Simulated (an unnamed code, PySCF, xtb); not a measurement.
Pulling on the Si1–H2 bond in H4Si2 (SMILES [SiH][SiH3]) (multiplicity 1 held, fragments rigid). Energies count from the point at 1.524 Å.
Geometry at that point (charge 0, multiplicity 1):
| atom | x (Å) | y (Å) | z (Å) |
|---|---|---|---|
| Si | -0.0034 | 1.0372 | 0.8259 |
| H | -0.4439 | 1.8615 | -0.3774 |
| Si | 0.0292 | -0.8910 | -0.5979 |
| H | 0.9795 | -0.6606 | -1.7212 |
| H | -1.3262 | -1.1003 | -1.1784 |
| H | 0.4294 | -2.1475 | 0.0843 |

```tsv
level	energy at R = 4.876 Å (eV)	cost
GFN2-xTB	3.259	-
R-HF/3-21G	6.659	-
R-HF/6-31G*	6.693	-
R-HF/cc-pV(T+d)Z	6.360	-
R-PBE/cc-pV(T+d)Z	4.339	×1
U-PBE/cc-pV(T+d)Z	3.249	-
R-r2SCAN/cc-pV(T+d)Z	4.683	×2
U-r2SCAN/cc-pV(T+d)Z	3.314	-
R-B3LYP/cc-pV(T+d)Z	4.755	×2
U-B3LYP/cc-pV(T+d)Z	3.357	-
R-wB97X-V/cc-pV(T+d)Z	6.015	×3
R-MP2/cc-pV(T+d)Z	4.819	-
R-SCS-MP2/cc-pV(T+d)Z	4.503	-
U-SCS-MP2/cc-pV(T+d)Z	3.295	-
R-CCSD/cc-pV(T+d)Z	3.839	-
U-CCSD(T)/cc-pV(T+d)Z	3.345	-
CASSCF(2,2)/cc-pV(T+d)Z	2.972	-
SC-NEVPT2 on CASSCF(2,2)/cc-pV(T+d)Z	3.138	-
FIC-NEVPT4(SD) on CASSCF(2,2)/cc-pV(T+d)Z	3.276	-
FIC-MRCISD+Q on CASSCF(2,2)/cc-pV(T+d)Z	3.339	-
```

The rows run from 2.972 (CASSCF(2,2)/cc-pV(T+d)Z) to 6.693 eV (R-HF/6-31G*). The 4 R-functionals in cc-pV(T+d)Z without D3 or D4 span 1.675, from R-PBE to R-wB97X-V. R-CCSD ends too high (3.839 eV, against 3.345 for U-CCSD(T) and 3.339 for FIC-MRCISD+Q): this is a failure of coupled cluster on a closed-shell reference at a nearly broken bond, not the bond's true energy.

Restricted levels (R-, RO-) in cc, def2 and unpolarised 6-31G sets keep to the state of the molecule at rest. Unrestricted levels (U-) break spin symmetry where that is lower. Active spaces are followed from a long bond inwards. Levels need not reach the same state.

Frozen-core correlation. Rows in 3-21G, 6-31G* carry no dispersion term and start afresh at each structure (6-31G* with six Cartesian d functions).

Doubts at one or more of the structures used: a restricted determinant that unrestricted orbitals would lower (R-HF/3-21G, R-HF/6-31G*, R-HF/cc-pV(T+d)Z, R-PBE/cc-pV(T+d)Z, R-r2SCAN/cc-pV(T+d)Z, R-B3LYP/cc-pV(T+d)Z, R-wB97X-V/cc-pV(T+d)Z, R-MP2/cc-pV(T+d)Z, R-SCS-MP2/cc-pV(T+d)Z, R-CCSD/cc-pV(T+d)Z); a spin-contaminated determinant (U-PBE/cc-pV(T+d)Z, U-r2SCAN/cc-pV(T+d)Z, U-B3LYP/cc-pV(T+d)Z, U-SCS-MP2/cc-pV(T+d)Z, U-CCSD(T)/cc-pV(T+d)Z); other coupled-cluster roots lie near (R-CCSD/cc-pV(T+d)Z); T1 above 0.05 (R-CCSD/cc-pV(T+d)Z, U-CCSD(T)/cc-pV(T+d)Z).

Run with the unnamed code with Gaussian orbitals; PySCF for 3-21G rows, 6-31G* rows; xtb for the GFN methods. Values without a source in brackets are computed. The GFN methods have no spin term and hold the electronic entropy of 300 K.

Costs are rough ratios of core time to R-PBE/cc-pV(T+d)Z (about 3 s over the structures, on one shared machine); a dash marks a level with no comparable run of its own.
